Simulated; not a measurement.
One composition, many first guesses: MoO3. Multiplicity 1 throughout.

Calculation: PBE0/def2-TZVP with def2 ECPs, restricted.

```tsv
	start	first stationary point	final structure	point group	ΔE (kcal/mol)
A	T-shaped	minimum	same bonds, pyramidal, angles summing to 331°	C3v	0.0
B	pyramidal, angles summing to 284°	minimum	same bonds, pyramidal, angles summing to 331°	C3v	0.0
C	trigonal planar	first-order saddle (D3h; trigonal planar; against the end: sorted bond angles differing by up to 10°)	same bonds, pyramidal, angles summing to 331°	C3v	0.0
```

A symmetric start tends to keep its symmetry and may stop on a saddle point; such points were followed down their imaginary modes. ΔE is the electronic energy of the final structure above the lowest one found. Bonds are judged by distance (1.2 times the sum of covalent radii, 1.32 for bridging hydrogen, 1.5 where pieces are held stiffly; atoms across a flat four-ring of two O, N, S or halogen bridges, and doubly bridged s-block atoms, are not joined). An optimiser finds the nearest stationary point, so a lower structure may exist.
A: The run left the plane of its flat start without a push: numerical noise or an electronic solution of lower symmetry broke it.
